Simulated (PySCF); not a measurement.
# Finite-field polarisability of Pb- (lead, charge -1)

[Xe] 4f14 5d10 6s2 6p3, high-spin 4S determinant. Calculation: PySCF 2.14, in def2-TZVPPD with the def2 core potential (60 electrons) (7s5p4d2f, 56 functions); scalar relativity through the core potential. Frozen: 5s2 5p6 5d10. Energy changes in a uniform field (μhartree):

```
axis  F (au)        HF       MP2      CCSD   CCSD(T)
   x  0.0011   -96.880   -93.724   -94.722   -94.710
   x  0.0022  -387.571  -374.892  -378.882  -378.828
```

Q: Derive α along x at CCSD(T) from the two fields.

A: With ΔE = −αF²/2 − γF⁴/24, α = −(16 ΔE(F) − ΔE(2F))/(6F²) = 156.5 bohr³.

Q: And the mean polarisability at each level?

A: HF 160.1, MP2 154.9, CCSD 156.6, CCSD(T) 156.5 bohr³.

The polarisability of an anion needs two sets of diffuse s and p functions; this basis lacks them, so these values show the method and not the converged property.

Spin-orbit coupling is strong in this species (close to jj coupling), so the high-spin LS determinant is a model state, not a physical level.
